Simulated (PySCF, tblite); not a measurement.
The geometries are computed with GFN2-xTB (gas phase). One conformer each, none proved a minimum here. Atom numbers follow the mapped SMILES.

Question: Order the C–O distances, shortest first.
A. C6–O10 in `[CH3:1][Si@@H:2]([PH2:3])[C:4]#[C:5][c:6]1[cH:7][cH:8][cH:9][o:10]1` with C1–Si2–P3–H 167° and 74°
B. C2–O3 in `[CH3:1][C:2](=[O:3])[c:4]1[cH:5][cH:6][c:7]([CH3:8])[n:9][n:10]1` with C1–C2–C4–C5 180°
C. C8–O9 in `[O:1]=[P:2]1([C:3]([F:4])([F:5])[F:6])[CH2:7][CH2:8][O:9][CH2:10][CH2:11]1` with O1–P2–C7–C8 -164°, P2–C7–C8–O9 52°, C7–C8–O9–C10 -73°, C8–O9–C10–C11 73°

Answer: B (1.209 Å), A (1.355 Å), C (1.407 Å).

- 1.209 Å: drawn double, ketone carbonyl carbon to ketone oxygen
- 1.355 Å: aromatic, substituted aromatic carbon to furan-type oxygen, in a 5-membered ring
- 1.407 Å: drawn single, sp3 carbon bound to oxygen to cyclic ether oxygen, in a 6-membered ring

Question: Order the C–C distances, shortest first.
A. C10–C11 in `[O:1]=[P:2]1([C:3]([F:4])([F:5])[F:6])[CH2:7][CH2:8][O:9][CH2:10][CH2:11]1` with O1–P2–C7–C8 -164°, P2–C7–C8–O9 52°, C7–C8–O9–C10 -73°, C8–O9–C10–C11 73°
B. C1–C2 in `[CH3:1][C:2](=[O:3])[c:4]1[p:5][cH:6][p:7][cH:8][p:9]1` with C1–C2–C4–P5 5°
C. C6–C7 in `[cH:1]1[cH:2][o:3][c:4](-[n:5]2[cH:6][cH:7][cH:8][cH:9]2)[cH:10]1` with O3–C4–N5–C6 0°
D. C4–C5 in `[CH3:1][Si@@H:2]([PH2:3])[C:4]#[C:5][c:6]1[cH:7][cH:8][cH:9][o:10]1` with C1–Si2–P3–H 167° and 74°
E. C5–C6 in `[CH3:1][C:2](=[O:3])[c:4]1[cH:5][cH:6][c:7]([CH3:8])[n:9][n:10]1` with C1–C2–C4–C5 180°

Answer: D (1.212 Å), C (1.363 Å), E (1.376 Å), B (1.503 Å), A (1.533 Å).

- 1.212 Å: drawn triple, both ends alkyne carbon
- 1.363 Å: aromatic, aromatic CH next to a ring nitrogen to aromatic CH carbon, in a 5-membered ring
- 1.376 Å: aromatic, both ends aromatic CH carbon, in a 6-membered ring
- 1.503 Å: drawn single, methyl carbon next to a carbonyl to ketone carbonyl carbon
- 1.533 Å: drawn single, sp3 carbon bound to oxygen to sp3 carbon bound to phosphorus, in a 6-membered ring
